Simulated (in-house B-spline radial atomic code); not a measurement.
Successive ionisation energies of polonium; each step leads to the configuration of the next row (after the last: [Kr] 4d10 4f14 5s2 5p1/2(2) 5p3/2(1)). Dirac energy differences include first-order Breit, QED and recoil terms. NIST's values go from ground level to ground level; the uncertainty of those that are theory runs from under 0.1 % in few-electron ions to several per cent in heavy many-electron ones. Computed with a radial B-spline atomic code at the basis-set limit: Dirac-Hartree-Fock, jj configuration that fills j = l - 1/2 first, finite nuclei.

A number in brackets counts the electrons of a j subshell.

```tsv
ion	configuration	ionisation energy (eV)	tabulated value (eV)	tabulated kind	computed minus tabulated (eV)	highest orbital	largest mean radius (bohr)
Po	[Xe] 4f14 5d10 6s2 6p1/2(2) 6p3/2(2)	7.6	8.41807	measured	-0.8	6p3/2	2.9688
Po+	[Xe] 4f14 5d10 6s2 6p1/2(2) 6p3/2(1)	15.3	19.3	semi-empirical	-4.0	6p3/2	2.7485
Po2+	[Xe] 4f14 5d10 6s2 6p1/2(2)	?	?	semi-empirical	?	?	?
Po3+	[Xe] 4f14 5d10 6s2 6p1/2(1)	36.7	36	tabulated theory	0.7	6p1/2	2.2433
Po4+	[Xe] 4f14 5d10 6s2	56.6	57	tabulated theory	-0.4	6s1/2	1.9188
Po5+	[Xe] 4f14 5d10 6s1	69.1	69.1	tabulated theory	0.0	6s1/2	1.8661
Po6+	[Xe] 4f14 5d10	107.8	108	tabulated theory	-0.2	5d5/2	1.1431
Po7+	[Xe] 4f14 5d3/2(4) 5d5/2(5)	?	?	tabulated theory	?	?	?
Po8+	[Xe] 4f14 5d3/2(4) 5d5/2(4)	146.0	146.1	tabulated theory	-0.1	5d5/2	1.0979
Po9+	[Xe] 4f14 5d3/2(4) 5d5/2(3)	166.0	166	tabulated theory	0.0	5d5/2	1.078
Po10+	[Xe] 4f14 5d3/2(4) 5d5/2(2)	186.5	186	tabulated theory	0.5	5d5/2	1.0594
Po11+	[Xe] 4f14 5d3/2(4) 5d5/2(1)	207.6	209	tabulated theory	-1.4	5d5/2	1.042
Po12+	[Xe] 4f14 5d3/2(4)	234.9	235	tabulated theory	-0.1	5d3/2	1.0026
Po13+	[Xe] 4f14 5d3/2(3)	257.3	257	tabulated theory	0.3	5d3/2	0.98733
Po14+	[Xe] 4f14 5d3/2(2)	280.2	281	tabulated theory	-0.8	5d3/2	0.97324
Po15+	[Xe] 4f14 5d3/2(1)	303.5	304	tabulated theory	-0.5	5d3/2	0.95981
Po16+	[Xe] 4f14	403.0	416	tabulated theory	-13.0	5p3/2	0.86542
Po17+	[Kr] 4d10 4f14 5s2 5p1/2(2) 5p3/2(3)	?	?	tabulated theory	?	?	?
Po18+	[Kr] 4d10 4f14 5s2 5p1/2(2) 5p3/2(2)	455.7	473	tabulated theory	-17.3	5p3/2	0.84854
```

(1) Fill in the row of Po2+.

(2) Fill in the row of Po7+.

(3) Fill in the row of Po17+.

(4) Where is the largest jump?

(5) How far is this level of theory from the measured and semi-empirical values?

## Answers

(1) ionisation energy (eV): 26.4; tabulated value (eV): 27.3; computed minus tabulated (eV): -0.9; highest orbital: 6p1/2; largest mean radius (bohr): 2.3478.

(2) ionisation energy (eV): 126.6; tabulated value (eV): 125; computed minus tabulated (eV): 1.6; highest orbital: 5d5/2; largest mean radius (bohr): 1.1194.

(3) ionisation energy (eV): 429.2; tabulated value (eV): 444; computed minus tabulated (eV): -14.8; highest orbital: 5p3/2; largest mean radius (bohr): 0.85662.

(4) From Po to Po+, by a factor of 2.02 (7.5705 to 15.277 eV); the highest orbital goes from 6p3/2 to 6p3/2.

(5) Over those 3 rows the differences run from -4.02 to -0.848 eV (mean absolute value 1.9 eV). The calculation leaves out correlation and, in open shells, the multiplet splittings that an average leaves out.

Time and hardware: 20 timed runs behind this took 0.88 to 2.7 s of wall time each (median 1.4 s), on one thread (processor not recorded).
